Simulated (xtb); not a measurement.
Relaxation of Al(Me)(OiPr) (intended: SMILES [CH3][Al][O]C(C)C; all coordinates scaled by 0.88). Method: GFN2-xTB in xtb 6.7.1.

```bash
xtb start.xyz --gfn 2 --chrg 0 --uhf 1 --ohess vtight --cycles 600 --iterations 500
```

```xyz
16

Al     0.371500     1.452957     0.838627
C     -0.299728     2.049200     2.398245
H      0.388218     2.168503     3.058809
H     -0.958262     1.455935     2.772320
H     -0.723790     2.904211     2.269988
O      0.151172     0.216962     0.100308
C     -0.042112    -0.829076    -0.526320
C      1.135460    -1.366695    -0.882417
C     -0.807952    -0.580257    -1.601488
H     -0.508225    -1.441999     0.060829
H      1.613127    -0.755655    -1.444384
H      0.999327    -2.188138    -1.354126
H      1.663759    -1.538956    -0.102599
H     -1.640410    -0.196067    -1.326528
H     -0.360172     0.039691    -2.179552
H     -0.981996    -1.390746    -2.081550
```

Output:

```
   -------------------------------------------------
          |                Calculation Setup                |
           -------------------------------------------------

          program call               : xtb start.xyz --gfn 2 --chrg 0 --uhf 1 --ohess vtight --cycles 600 --iterations 500
          coordinate file            : start.xyz


           -------------------------------------------------
          |                 G F N 2 - x T B                 |
           -------------------------------------------------

        Reference                      10.1021/acs.jctc.8b01176
      * Hamiltonian:
        H0-scaling (s, p, d)           1.850000    2.230000    2.230000
        zeta-weighting                 0.500000
      * Dispersion:
        s8                             2.700000
        a1                             0.520000
        a2                             5.000000
        s9                             5.000000
      * Repulsion:
        kExp                           1.500000    1.000000
        rExp                           1.000000
      * Coulomb:
        alpha                          2.000000
        third order                    shell-resolved
        anisotropic                    true
        a3                             3.000000
        a5                             4.000000
        cn-shift                       1.200000
        cn-exp                         4.000000
        max-rad                        5.000000


          ...................................................
          :                      SETUP                      :
          :.................................................:
          :  # basis functions                  40          :
          :  # atomic orbitals                  39          :
          :  # shells                           23          :
          :  # electrons                        35          :
          :  max. iterations                   500          :
          :  Hamiltonian                  GFN2-xTB          :
          :  restarted?                      false          :
          :  GBSA solvation                  false          :
          :  PC potential                    false          :
          :  electronic temp.          300.0000000     K    :
          :  accuracy                    1.0000000          :
          :  -> integral cutoff          0.2500000E+02      :
          :  -> integral neglect         0.1000000E-07      :
          :  -> SCF convergence          0.1000000E-05 Eh   :
          :  -> wf. convergence          0.1000000E-03 e    :
          :  Broyden damping             0.4000000          :
          :  net charge                          0          :
          :  unpaired electrons                  1          :
          ...................................................

 iter      E             dE          RMSdq      gap      omega  full diag
   1    -19.1358925 -0.191359E+02  0.494E+00    2.23       0.0  T
   2    -19.1789715 -0.430790E-01  0.325E+00    2.59       1.0  T
   3    -19.1852956 -0.632414E-02  0.193E+00    2.86       1.0  T
   4    -19.1855238 -0.228231E-03  0.132E+00    2.99       1.0  T
   5    -19.1863049 -0.781027E-03  0.379E-01    3.13       1.0  T
   6    -19.1865718 -0.266936E-03  0.158E-01    3.10       1.0  T
   7    -19.1865834 -0.115769E-04  0.688E-02    3.09       1.0  T
   8    -19.1865861 -0.269561E-05  0.300E-02    3.09       1.0  T
   9    -19.1865868 -0.696257E-06  0.514E-03    3.09       4.9  T
  10    -19.1865868 -0.309660E-07  0.203E-03    3.09      12.3  T
  11    -19.1865868  0.318745E-08  0.118E-03    3.09      21.2  T
  12    -19.1865868 -0.640585E-08  0.316E-04    3.09      79.1  T
  13    -19.1865868 -0.474923E-09  0.536E-05    3.09     466.2  T

   *** convergence criteria satisfied after 13 iterations ***

         #    Occupation            Energy/Eh            Energy/eV
      -------------------------------------------------------------
         1        2.0000           -0.7137968             -19.4234
       ...           ...                  ...                  ...
        12        2.0000           -0.4567621             -12.4291
        13        2.0000           -0.4547431             -12.3742
        14        2.0000           -0.4533658             -12.3367
        15        2.0000           -0.4156071             -11.3092
        16        2.0000           -0.4085450             -11.1171
        17        2.0000           -0.3945585             -10.7365
        18        1.0000           -0.2472705              -6.7286 (HOMO)
        19                         -0.1336416              -3.6366 (LUMO)
        20                         -0.1154471              -3.1415
        21                         -0.0591230              -1.6088
        22                         -0.0215651              -0.5868
        23                          0.0451614               1.2289
       ...                                ...                  ...
[...]

 * 14 selected distances

     #   Z          #   Z                                           value/Å
     2   6 C        3   1 H                                       1.0933151
     2   6 C        4   1 H                                       1.0932626
     2   6 C        5   1 H                                       1.0932186
     1  13 Al       6   8 O                                       1.6566550 (max)
     6   8 O        7   6 C                                       1.4021811
     7   6 C        8   6 C                                       1.5266919
     7   6 C        9   6 C                                       1.5268055
     7   6 C       10   1 H                                       1.0996342
     8   6 C       11   1 H                                       1.0879593
     8   6 C       12   1 H                                       1.0871084
     8   6 C       13   1 H                                       1.0876382
     9   6 C       14   1 H                                       1.0876610
     9   6 C       15   1 H                                       1.0879334
     9   6 C       16   1 H                                       1.0870474 (min)

 * 4 distinct bonds (by element types)

   Z      Z             #   av. dist./Å        max./Å        min./Å
   1 H    6 C          10     1.0904778     1.0996342     1.0870474
   6 C    6 C           2     1.5267487     1.5268055     1.5266919
   6 C    8 O           1     1.4021811     1.4021811     1.4021811
   8 O   13 Al          1     1.6566550     1.6566550     1.6566550

           -------------------------------------------------
          |               Frequency Printout                |
           -------------------------------------------------
 projected vibrational frequencies (cm⁻¹)
eigval :       -0.00    -0.00    -0.00     0.00     0.00     0.00
Molecule has no symmetry elements
It seems to be the C1 point group
eigval :        4.83    61.06    62.40   130.47   149.82   193.86
eigval :      237.39   328.47   446.32   447.35   466.45   498.34
eigval :      528.44   668.63   910.54   940.21   969.44  1056.32
eigval :     1143.38  1166.71  1194.68  1260.26  1307.54  1315.74
eigval :     1391.54  1403.76  1448.14  1452.87  1474.44  1483.13
eigval :     1487.12  1498.62  2867.48  2938.05  2941.07  2943.32
eigval :     3027.88  3033.10  3034.27  3035.59  3036.42  3039.04
 reduced masses (amu)
   1: 15.23   2: 17.40   3: 16.12   4: 10.58   5:  9.87   6: 10.54   7: 12.16   8: 11.95
   9:  3.56  10: 15.28  11: 13.07  12:  1.26  13:  2.88  14: 10.98  15: 11.53  16:  8.55
  17:  3.32  18:  6.81  19: 11.88  20: 15.73  21:  8.76  22:  2.92  23:  4.14  24:  8.23
  25:  7.79  26:  7.07  27: 12.06  28:  2.88  29:  2.97  30:  4.40  31:  3.36  32:  3.19
  33:  1.68  34:  1.66  35:  1.57  36:  1.54  37:  1.58  38:  1.57  39:  1.74  40:  1.96
  41:  1.46  42:  1.75  43:  1.82  44:  1.83  45:  1.76  46:  1.44  47:  1.52  48:  1.93
 IR intensities (km·mol⁻¹)
   1:  0.00   2:  0.00   3:  0.00   4:  0.01   5:  0.01   6:  0.01   7:  0.01   8:  0.16
   9:  0.06  10:  2.29  11:  3.85  12:  0.01  13:  0.61  14:  1.48  15:  3.52  16:  8.13
  17: 24.34  18: 25.56  19: 19.18  20: 65.14  21:  7.30  22:  1.17  23:  0.20  24: 50.31
  25: 12.65  26: 17.15  27:253.75  28:  0.14  29:  9.55  30: 13.83  31:  8.24  32:  3.91
  33:  1.97  34:  2.10  35:  0.81  36:  3.06  37:  0.26  38:  3.23  39: 65.72  40: 21.76
  41:  9.92  42: 41.80  43:  3.26  44:  2.42  45: 55.58  46:  4.51  47: 37.06  48: 92.24
 Raman intensities (Ä⁴*amu⁻¹)
   1:  0.00   2:  0.00   3:  0.00   4:  0.00   5:  0.00   6:  0.00   7:  0.00   8:  0.00
   9:  0.00  10:  0.00  11:  0.00  12:  0.00  13:  0.00  14:  0.00  15:  0.00  16:  0.00
  17:  0.00  18:  0.00  19:  0.00  20:  0.00  21:  0.00  22:  0.00  23:  0.00  24:  0.00
  25:  0.00  26:  0.00  27:  0.00  28:  0.00  29:  0.00  30:  0.00  31:  0.00  32:  0.00
  33:  0.00  34:  0.00  35:  0.00  36:  0.00  37:  0.00  38:  0.00  39:  0.00  40:  0.00
  41:  0.00  42:  0.00  43:  0.00  44:  0.00  45:  0.00  46:  0.00  47:  0.00  48:  0.00
 output can be read by thermo (or use thermo option).
 writing <g98.out> molden fake output.
 recommended (thermochemical) frequency scaling factor: 1.0
           -------------------------------------------------
          |             Thermodynamic Functions             |
           -------------------------------------------------

c1  symmetry found (for desy threshold:  0.10E+00) used in thermo

          ...................................................
          :                      SETUP                      :
          :.................................................:
          :  # frequencies                          42      :
          :  # imaginary freq.                       0      :
          :  linear?                             false      :
          :  only rotor calc.                    false      :
          :  symmetry                               c1      :
          :  rotational number                       1      :
          :  scaling factor                  1.0000000      :
          :  rotor cutoff                   50.0000000 cm⁻¹ :
          :  imag. cutoff                  -20.0000000 cm⁻¹ :
          :.................................................:

    mode    ω/cm⁻¹     T·S(HO)/kcal·mol⁻¹    T·S(FR)/kcal·mol⁻¹   T·S(vib)
   ------------------------------------------------------------------------
       1      4.83    -2.81970 (  0.01%)    -1.74570 ( 99.99%)    -1.74580
       2     61.06    -1.31859 ( 68.99%)    -0.99708 ( 31.01%)    -1.21888
       3     62.40    -1.30587 ( 70.81%)    -0.99068 ( 29.19%)    -1.21385
       4    130.47    -0.87630 ( 97.89%)    -0.77230 (  2.11%)    -0.87411
       5    149.82    -0.79740 ( 98.77%)    -0.73134 (  1.23%)    -0.79659
       6    193.86    -0.65314 ( 99.56%)    -0.65503 (  0.44%)    -0.65314
       7    237.39    -0.54334 ( 99.80%)    -0.59503 (  0.20%)    -0.54344
   ------------------------------------------------------------------------

   temp. (K)  partition function   enthalpy   heat capacity  entropy
                                   cal/mol     cal/K/mol   cal/K/mol   J/K/mol
 298.15  VIB  0.156E+05             4382.568     24.289     29.632
         ROT  0.289E+06              888.752      2.981     27.968
         INT  0.451E+10             5271.320     27.270     57.600
         TR   0.984E+27             1481.254      4.968     39.733
         TOT                        6752.5742    32.2379    97.3329   407.2408

       T/K    H(0)-H(T)+PV         H(T)/Eh          T*S/Eh         G(T)/Eh
   ------------------------------------------------------------------------
    298.15    0.107609E-01    0.140672E+00    0.462460E-01    0.944262E-01
   ------------------------------------------------------------------------

         :::::::::::::::::::::::::::::::::::::::::::::::::::::
         ::                  THERMODYNAMIC                  ::
         :::::::::::::::::::::::::::::::::::::::::::::::::::::
         :: total free energy         -18.707399656905 Eh   ::
         ::.................................................::
         :: total energy              -18.801825882377 Eh   ::
         :: zero point energy           0.129911310252 Eh   ::
         :: G(RRHO) w/o ZPVE           -0.035485084781 Eh   ::
         :: G(RRHO) contrib.            0.094426225472 Eh   ::
         :::::::::::::::::::::::::::::::::::::::::::::::::::::

optimized geometry written to: xtbopt.xyz


           -------------------------------------------------
          | TOTAL ENERGY              -18.801825882377 Eh   |
          | TOTAL ENTHALPY            -18.661153660230 Eh   |
          | TOTAL FREE ENERGY         -18.707399656905 Eh   |
          | GRADIENT NORM               0.000021537143 Eh/α |
          | HOMO-LUMO GAP               3.031633745893 eV   |
           -------------------------------------------------
```

Outcome: the intended bonds are there; very flat minimum (lowest mode 5 cm⁻¹; its symmetry is not resolved). This xTB method has no spin polarisation; the multiplicity only sets the occupations. Bonds are judged by distance (1.2 times the sum of covalent radii, 1.32 for bridging hydrogen, 1.5 where pieces are held stiffly; atoms across a flat four-ring of two O, N, S or halogen bridges, and doubly bridged s-block atoms, are not joined).
